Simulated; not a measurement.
Harmonic frequencies (cm⁻¹) at PBE0-D4/def2-TZVP from the program: 210, 245, 308, 551, 590, 646, 731, 768, 875, 945, 1000, 1040, 1069, 1168, 1218, 1258, 1397, 1455, 1468, 1648, 1736, 3023, 3071, 3130, 3217, 3238, 3255.

(1) Which molecule is it?
A. `C=C=C1[SiH2]C1F`
B. `C[Si]1(Cl)CN1`
C. `C=CC1=CC1`
D. `CC1=CC=C1`

## Answers

(1) D.

Wall times of runs on species here: PBE0-D4/def2-TZVP vibrational analysis (4 runs), 71 s to 3.8 min each. They ran on 2 to 4 threads of various AMD EPYC, Arm Neoverse and Intel Xeon processors. Shared hosts; development build.
